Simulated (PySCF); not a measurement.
Intended: H$_{6}$O$_{3}$SSi$_{2}$ (SMILES O[Si](O)(O)S[SiH3]), singlet, at a GFN2-xTB geometry, CASSCF(2,3)/STO-3G (PySCF).

PySCF was given this input:
```python
from pyscf import gto, scf, mcscf
import numpy

mol = gto.M(
    atom='''
Si    1.68532072    0.18143558   -1.59562768
S     0.12645914   -1.08300550   -0.85179735
Si   -0.63890822    0.12875635    0.73301217
O    -2.16328847   -0.31822584    1.06451836
O    -0.46558064    1.65316211    0.21501798
O     0.19502304    0.00795988    2.11565240
H     2.54363274    0.58071088   -0.48796240
H     2.36468384   -0.70614557   -2.52720399
H     1.09149202    1.33302006   -2.25900249
H    -2.76478476   -0.53676565    0.35819530
H    -0.58053317    2.36848657    0.83640411
H     0.14315635   -0.79707425    2.62343444
''',
    basis='sto-3g',
    verbose=3,
)

mf = scf.RHF(mol)
mf.kernel()
mc = mcscf.CASSCF(mf, 2, 3)
mc.fix_spin_(ss=0.0)
mc.kernel()
occ = numpy.linalg.eigvalsh(mc.fcisolver.make_rdm1(mc.ci, mc.ncas, mc.nelecas))[::-1]
ss = mc.fcisolver.spin_square(mc.ci, mc.ncas, mc.nelecas)[0]
print('natural occupations', occ.round(4), ' <S^2>', round(ss, 4))
```

The log (banner, timings and long lists left out):

```
converged SCF energy = -1189.49950530516
Traceback (most recent call last):
  File "input.py", line 27, in <module>
  File "site-packages/pyscf/mcscf/mc1step.py", line 870, in kernel
  File "site-packages/pyscf/mcscf/casci.py", line 875, in check_sanity
  File "site-packages/pyscf/mcscf/casci.py", line 825, in ncore
AssertionError
```

Question: What went wrong, and how is it mended?

Answer: The numbers of orbitals and electrons are swapped; PySCF takes orbitals first. The run stops with an error: `AssertionError`. Mend: CASSCF(mf, 3, 2).
```diff
 mf.kernel()
-mc = mcscf.CASSCF(mf, 2, 3)
+mc = mcscf.CASSCF(mf, 3, 2)
 mc.fix_spin_(ss=0.0)
```
The mended run converges to -1189.50027 Eh.
